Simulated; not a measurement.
Results of a calculation; reference values are marked as such.
The radium ion Ra2+ inside a hard spherical wall (all orbitals vanish at R), configuration held at [Rn] and not refilled when levels cross. Code: a radial shooting solver on a logarithmic mesh with Libxc functionals. Model: scalar-relativistic Kohn-Sham, PBE, spin-polarised, spherical densities, finite nucleus; Fermi nuclear charge, rms radius 5.7211 fm. Eigenvalues in eV for spin up, with the zero of energy where the potential of the charges vanishes at infinity; a dash marks a level that is unbound or too diffuse for the functional's potential to be trusted. A positive occupied level is held by the wall or, in an anion where self-interaction has pushed it up, behind a barrier. The pressure on the wall is -dE/dV.

| R (bohr) | E (hartree) | kinetic (hartree) | e(5p) | e(5d) | e(6s) | e(6p) | e(7s, empty) | e(6d, empty) | pressure (GPa) |
|---|---|---|---|---|---|---|---|---|---|
| free | -24962.3763 | 28827.135 | -172.06 | -81.610 | -47.193 | -28.664 | -12.583 | -11.675 | 0 |
| 15 | -24962.3763 | 28827.135 | -172.06 | -81.610 | -47.193 | -28.664 | -12.583 | -11.675 | < 0.0001 |
| 5 | -24962.3564 | 28827.343 | -171.59 | -81.149 | -46.817 | -28.266 | -8.231 | -9.883 | 4.24 |
| 3.5 | -24961.8175 | 28830.941 | -166.28 | -76.088 | -42.614 | -22.994 | 15.287 | 1.055 | 233 |
| 3 | -24960.6968 | 28836.938 | -160.03 | -70.235 | -36.960 | -15.298 | 42.031 | 14.211 | 969 |
| 2 | -24944.3343 | 28906.382 | -120.23 | -31.951 | 20.020 | 60.290 | 239.51 | 120.20 | 27700 |
| 1.5 | -24887.8789 | 29105.994 | -49.754 | 47.009 | 181.82 | 255.04 | 640.51 | 349.16 | 239000 |

Cost: 7 timed runs behind this needed 0.26 to 0.31 s of wall time each (median 0.27 s), on one thread (processor not recorded).
